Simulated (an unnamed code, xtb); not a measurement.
System: NH3, net charge 1, doublet state. SMILES: [NH3+]

Atoms: N1, H2, H3, H4. Bonds: N1-H2, N1-H3, N1-H4.

Optimised bond lengths (Å) and angles (degrees) at several levels: GFN1-xTB with xtb; HF/def2-TZVP with the unnamed code; r2SCAN/def2-TZVP with the unnamed code.

| coordinate | GFN1-xTB | HF/def2-TZVP | r2SCAN/def2-TZVP |
|---|---|---|---|
| N1-H2 | 1.019 | 1.011 | 1.024 |
| H2-N1-H3 | 120.0 | 120.0 | 120.0 |
